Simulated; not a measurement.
The nuclear charge of the neptunium ion Np2+ is varied continuously with 91 electrons held in [Rn] 5f5. Method: Dirac Kohn-Sham, PBE, spin-unpolarised, spherical densities, point nucleus; open shells fill j = l - 1/2 first; computed with a radial shooting solver on a logarithmic mesh with Libxc functionals. By the Hellmann-Feynman theorem dE/dZ = E(electron-nucleus)/Z, the electronic potential at the nucleus.

Z     E (hartree)  E(electron-nucleus)/Z (hartree)   HOMO  e(HOMO) (eV)  <r> HOMO (bohr)
92    -28082.5925                         -788.589  5f5/2        -3.808            1.803
92.2  -28240.6179                         -791.665  5f5/2        -5.501            1.694
92.4  -28399.2587                         -794.744  5f5/2        -7.449            1.613
92.6  -28558.5158                         -797.828  5f5/2        -9.601            1.548
92.8  -28718.3902                         -800.917  5f5/2       -11.923            1.494
93    -28878.8832                         -804.014  5f5/2       -14.390            1.448
93.2  -29039.9963                         -807.118  5f5/2       -16.986            1.408
93.4  -29201.7311                         -810.231  5f5/2       -19.699            1.373
93.6  -29364.0894                         -813.353  5f5/2       -22.519            1.341
93.8  -29527.0730                         -816.484  5f5/2       -25.439            1.312
94    -29690.6838                         -819.625  5f5/2       -28.455            1.285

The central difference of E at Z = 93 is -804.015 hartree, to compare with the third column; the second derivative is -15.5 hartree.

Time and hardware: 11 timed runs behind this needed 0.21 to 0.25 s of wall time each (median 0.21 s), on one thread (processor not recorded).
